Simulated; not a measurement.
Results of a calculation; reference values are marked as such.
Ra20+, configuration [Xe] 4f14 (the NIST ground configuration).

Code: a radial shooting solver on a logarithmic mesh with Libxc functionals. Model: Dirac Kohn-Sham, relativistic LDA (MacDonald-Vosko exchange, VWN5 correlation), spin-unpolarised, spherical densities, finite nucleus; Fermi nuclear charge, rms radius 5.7211 fm.

Energy parts (Ry):
part                        energy
total                  -49655.2756
kinetic                 59196.8647
electron-nucleus      -124635.4952
Hartree                 16490.7720
exchange-correlation     -707.4171

Orbitals (lengths in bohr, moments of r in powers of bohr; <r^-3> diverges for s and p1/2; r(90%) holds 90 % of the orbital's charge):
orbital,occ.,eigenvalue (Ry),<r^-3>,<r^4>,<r^2>,r(90%)
1s1/2,2,-7611.408,-,2.523e-07,0.0002994,0.0270
2s1/2,2,-1425.908,-,0.00003493,0.004437,0.0957
2p1/2,2,-1375.945,-,0.00002019,0.003082,0.0832
2p3/2,4,-1153.292,29780,0.00003544,0.004249,0.0960
3s1/2,2,-378.0026,-,0.001242,0.02863,0.233
3p1/2,2,-355.0192,-,0.001059,0.02579,0.224
3p3/2,4,-304.1960,7261,0.001598,0.03195,0.248
3d3/2,4,-266.7639,1291,0.001020,0.02407,0.223
3d5/2,6,-256.1397,1020,0.001150,0.02572,0.229
4s1/2,2,-116.3168,-,0.02557,0.1335,0.493
4p1/2,2,-106.0260,-,0.02620,0.1336,0.497
4p3/2,4,-92.94246,1886,0.03814,0.1618,0.545
4d3/2,4,-76.21728,312.2,0.04055,0.1622,0.556
4d5/2,6,-73.75224,240.6,0.04503,0.1712,0.571
4f5/2,6,-51.71976,58.17,0.04918,0.1666,0.586
4f7/2,8,-51.09193,54.81,0.05165,0.1710,0.593
5s1/2,2,-47.07630,-,0.4015,0.5414,0.976
5p1/2,2,-42.97692,-,0.4619,0.5780,1.01
5p3/2,4,-39.49923,513.4,0.6255,0.6748,1.09

The highest occupied level is 5p3/2 at -537.41 eV. For comparison, the ionisation energy in NIST's Atomic Spectra Database is 570 eV (theoretical). In exact Kohn-Sham theory the highest level is minus the ionisation energy, but local and semilocal functionals leave it too shallow, through self-interaction and a potential that decays too fast; potentials with the right tail come closer. Summed over all electrons, <r^2> = 10.68 bohr^2, which gives a Langevin (diamagnetic) susceptibility term of -8.46 x 10^-6 cm^3/mol. The density falls to 0.001 e/bohr^3 at r = 1.71 bohr. The electron density at the nucleus is 4.359e+06 e/bohr^3.

The run behind this took 0.19 s of wall time on one thread (processor not recorded).
